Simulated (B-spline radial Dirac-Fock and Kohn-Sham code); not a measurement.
Method: Dirac-Fock ΔSCF + Breit + QED. Computed with a radial atomic solver. Correlation energy is missing from these numbers.

**Question.** An atom or ion in its tabulated ground configuration has these computed binding energies (the last is its least bound level). Which is it?

| level | binding energy (eV) |
| --- | --- |
| 1s | 96515.2 |
| 2s | 22102.9 |
| 2p3/2 | 19134.9 |
| 3s | 8856.9 |
| 3p | 8225.6 |

**Answer.** Bi⁶⁸⁺: Z = 83 with 15 electrons, [Ne] 3s2 3p3. The hydrogen-like estimate √(E/Ry) = 84.2 for the K level lies 1.2 above Z (screening lowers it, relativity raises it); the outermost level, at 8225.6 eV, points to the charge.

**Question.** Identify the element and charge state from the binding energies below (tabulated ground configuration; the least bound level is included).

```tsv
level	binding energy (eV)
1s	124292.7
2p3/2	20565.3
3s	8391.1
3p3/2	7008.2
4p1/2	3567.3
4p3/2	3248.6
4d	2946.8
```

**Answer.** Pu⁵⁰⁺: Z = 94 with 44 electrons, [Kr] 4d8. The hydrogen-like estimate √(E/Ry) = 95.6 for the K level lies 1.6 above Z (screening lowers it, relativity raises it); the outermost level, at 2946.8 eV, points to the charge.

**Question.** An atom or ion in its tabulated ground configuration has these computed binding energies (the last is its least bound level). Which is it?

```csv
level,binding energy (eV)
L1,9887.0
L2,9415.1
L3,8624.2
M1,2868.3
M3,2495.5
N3,1015.9
"N4,5",874.8
```

**Answer.** Dy²⁵⁺: Z = 66 with 41 electrons, [Kr] 4d5.

**Question.** An atom or ion in its tabulated ground configuration has these computed binding energies (the last is its least bound level). Which is it?

```
level  binding energy (eV)
   1s              22826.9
   2s               5213.0
   2p               5021.0
```

**Answer.** Mo³⁶⁺: Z = 42 with 6 electrons, [He] 2s2 2p2. The hydrogen-like estimate √(E/Ry) = 41.0 for the K level lies 1.0 below Z (screening lowers it, relativity raises it); the outermost level, at 5021.0 eV, points to the charge.
